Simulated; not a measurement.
**Which isomer of H10NSi3+ gives these data?**

These gas-phase data were calculated for one isomer of H10NSi3+ at B3LYP-D3(BJ)/def2-SVP (harmonic, unscaled wavenumbers; equilibrium rotational constants with average atomic masses):

```
rotational constants            : 2.833, 2.833, 1.541 GHz
all wavenumbers above 1500 cm⁻¹ : 3419, 2316, 2314, 2314, 2309, 2309, 2306, 2283, 2279, 2279
```

Candidates:

(1) `[SiH3][NH+]([SiH3])[SiH3]`, a singlet
(2) `[SiH3][NH2+][SiH2][SiH3]`, a singlet

Which candidate do the data belong to?

Candidate (1). 1 mode lies between 3250 and 3800 cm⁻¹, one for each N–H bond, while (2) has 2.

The same quantities for all candidates:

```tsv
	rotational constants (GHz)	wavenumbers above 1500 cm⁻¹	E above the lowest, B3LYP-D3(BJ)/def2-SVP (kcal/mol)
(1)	2.833, 2.833, 1.541	3419, 2316, 2314, 2314, 2309, 2309, 2306, 2283, 2279, 2279	0.0
(2)	4.361, 1.666, 1.312	3468, 3412, 2319, 2319, 2287, 2279, 2272, 2259, 2255, 2236, 1571	5.9
```

Harmonic stretches to hydrogen usually lie a few per cent above observed fundamentals. Each candidate is one conformer. Programs: an electronic-structure code.

Timing: 5 timed runs behind this (inputs of 14 atoms) needed 14 s to 2.6 min of wall time each (median 36 s), on 2 threads of Arm Neoverse V2. Launch command: `dft run input.yaml --threads 2 --pin off --max-ram 4350MiB --events-out events.jsonl --progress --plain --runs-dir runs`. The hosts were shared, and the program was a development build.
